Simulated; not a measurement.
Input:
A basis named .json is the Basis Set Exchange file of that set.

Input:
```yaml
crystal:
  periodic: [false, false, false]
  atoms:
    - {symbol: N, position_ang: [-0.00000000, -0.00000000, -1.05712003]}
    - {symbol: P, position_ang: [0.00000000, 0.00000000, 0.49332268]}
basis:
  gaussian:
    orbitals: aug-cc-pV_T+d_Z.json
    fitting: {mean_field: def2-universal-jkfit, correlation: aug-cc-pVTZ-RIFIT.json}
total_charge: -1
magnetization: {spin_polarized: true, initial_magnetization: 1}
correlation: {method: mp2, electrons: outside_noble_gas}
```

### Question
Predict the final energy.

### Answer
-395.49744 Eh (RI-MP2/aug-cc-pV(T+d)Z). The basis has 101 functions.

The determinant is spin-contaminated: <S^2> is 1.22 against 0.75 for a pure state.
